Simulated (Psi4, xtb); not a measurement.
Interaction energy at the lowest point of the other level's approach curve of weakly bound pairs, at GFN1-xTB and at SAPT0.

Values in kJ/mol, from Psi4 and xtb. Where two bases are given, the first is that of GFN1-xTB. SAPT0 is a level with its own limits. The orientations were chosen at GFN2-xTB, which favours that level's own wells.

```csv
system,basis,GFN1-xTB,SAPT0,GFN1-xTB − SAPT0
ClB(Cl)Cl.FF singlet,— / jun-cc-pVDZ,-0.7,-0.4,-0.3
ClB(Cl)Cl.N#N singlet,— / jun-cc-pVDZ,-2.7,-3.2,0.5
C.C1CC1 singlet,— / jun-cc-pVDZ,-2.6,-2.5,-0.2
C#C.O=C=O singlet,— / jun-cc-pVDZ,-2.6,-8.1,5.5
[SiH3]Cl.c1ccccc1 singlet,— / jun-cc-pVDZ,-10.7,-6.4,-4.4
CC.F singlet,— / jun-cc-pVDZ,-3.0,-3.0,0.1
CCl.F[Si](F)(F)F singlet,— / jun-cc-pVDZ,-8.4,-6.3,-2.1
CC.O=C=S singlet,— / jun-cc-pVDZ,-4.2,-3.0,-1.3
O=S=O.[SiH3][SiH3] singlet,— / jun-cc-pVDZ,-13.5,-4.5,-9.0
BrBr.O[SiH3] singlet,— / jun-cc-pVDZ,-3.1,-0.9,-2.2
FC(F)(F)F.[CH3][Al]([CH3])[CH3] singlet,— / jun-cc-pVDZ,-19.5,-0.3,-19.2
```

The mean difference from SAPT0 is -3.0 kJ/mol (median -1.3) and the mean absolute one 4.1 kJ/mol (median 2.1); GFN1-xTB lies above in 3 and below in 8 of 11 cases. It is closest for CC.F singlet (0.1), C.C1CC1 singlet (-0.2), ClB(Cl)Cl.FF singlet (-0.3) and furthest off for FC(F)(F)F.[CH3][Al]([CH3])[CH3] singlet (-19.2), O=S=O.[SiH3][SiH3] singlet (-9.0), C#C.O=C=O singlet (5.5).
